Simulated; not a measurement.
Calculation: PBE-D3(BJ)/def2-SVP. Isolated molecules, 0 K electronic values unless said otherwise.  In the def2 sets, heavy atoms carry core potentials.

Reference species: Ga7P7H20 nanodot (neutral, multiplicity 1).

```yaml
dipole_moment: 11.68 D
HOMO–LUMO gap: 3.78 eV
vertical ionisation energy (Delta-SCF): 7.67 eV
```

After one change: the dipole moment falls by 1.87 D; the HOMO–LUMO gap decreases to 3.22 eV; the vertical ionisation energy (Delta-SCF) drops by 0.30 eV.

What was changed between the two runs? The new species is one of these.
A) As7In7H20 nanodot
B) As7Ga7H20 nanodot
C) Al7N7H20 nanodot
D) In7P7H20 nanodot

A, As7In7H20 nanodot
